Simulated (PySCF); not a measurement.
A table of computed molecular properties with gaps.

```
no.              species (SMILES)  atoms  electrons  dipole moment (D)  HOMO energy (eV)  LUMO energy (eV)  smallest rotational constant (GHz)
  1  C=C[C@@H]1C[C@H](OC)S1(=O)=O     20         86               3.71             -7.26                 ?                               0.732
  2              CS[Si@H](O)CCC=O     18         80               3.78             -6.40             -1.27                               0.679
  3               C=CC(=O)NCCC#CC     21         74               3.87             -7.19             -0.91                                   ?
  4      N#CC[SiH2]C[SiH2]S[SiH3]     19         94                  ?             -7.45             -0.29                               0.483
  5              C/N=C/C=C/C(C)=S     17         68               4.41             -6.29                 ?                               0.589
  6             CC(=O)NC1=CCC=CC1     21         74               3.29             -6.18              0.04                                   ?
```

Levels: PBE0/pcSseg-1 for dipole moment, HOMO energy and LUMO energy; GFN2-xTB for smallest rotational constant. Geometries: GFN2-xTB. All species are isolated and taken at one optimised geometry, non-relativistic unless stated; the electronic structure was computed with PySCF and density fitting.

The conformers computed, where there is a choice (atom-mapped SMILES and torsion angles):
- `[CH2:1]=[CH:2][C@@H:3]1[CH2:4][C@H:5]([O:6][CH3:7])[S:8]1(=[O:9])=[O:10]`: C1–C2–C3–C4 -145°, C4–C5–O6–C7 -171°
- `[CH2:1]=[CH:2][C:3](=[O:4])[NH:5][CH2:6][CH2:7][C:8]#[C:9][CH3:10]`: C1–C2–C3–O4 -1°, C2–C3–N5–C6 -174°, C3–N5–C6–C7 109°, N5–C6–C7–C8 60°
- `[N:1]#[C:2][CH2:3][SiH2:4][CH2:5][SiH2:6][S:7][SiH3:8]`: C2–C3–Si4–C5 -49°, C3–Si4–C5–Si6 -43°, Si4–C5–Si6–S7 -41°, C5–Si6–S7–Si8 -171°
- `[CH3:1]/[N:2]=[CH:3]/[CH:4]=[CH:5]/[C:6]([CH3:7])=[S:8]`: N2–C3–C4–C5 -1°, C4–C5–C6–C7 0°
- `[CH3:1][C:2](=[O:3])[NH:4][C:5]1=[CH:6][CH2:7][CH:8]=[CH:9][CH2:10]1`: C1–C2–N4–C5 180°, C2–N4–C5–C6 180°

The conformers of `CS[Si@H](O)CCC=O` aren't listed.

**Question.** What is the LUMO energy in row 1?

**Answer.** -0.63 eV.

**Question.** What is the smallest rotational constant in row 3?

**Answer.** 0.497 GHz.

**Question.** What is the dipole moment in row 4?

**Answer.** 2.95 D.

**Question.** Row 5: the LUMO energy?

**Answer.** -2.98 eV.

**Question.** Row 6: the smallest rotational constant?

**Answer.** 0.637 GHz.

**Question.** In the completed table, which rows hold the lowest and the highest LUMO energy, and what is the mean?

**Answer.** Row 5 the lowest (-2.98 eV), row 6 the highest (0.04 eV); the mean over the 6 rows is -1.01 eV.

**Question.** In the completed table, which rows hold the lowest and the highest dipole moment, and what is the mean?

**Answer.** Row 4 the lowest (2.95 D), row 5 the highest (4.41 D); the mean over the 6 rows is 3.67 D.

**Question.** What is the HOMO–LUMO gap, row by row?

**Answer.** row 1: 6.63, row 2: 5.13, row 3: 6.28, row 4: 7.16, row 5: 3.31, row 6: 6.22 eV.

Time and hardware: 6 timed runs behind this (PBE0/pcSseg-1 NMR shielding; inputs of 17 to 21 atoms) needed 36 s to 3.1 min of wall time each (median 46 s), on one thread of various Arm Neoverse and Intel Xeon processors (where recorded). Some hosts were shared, so the times are rough.
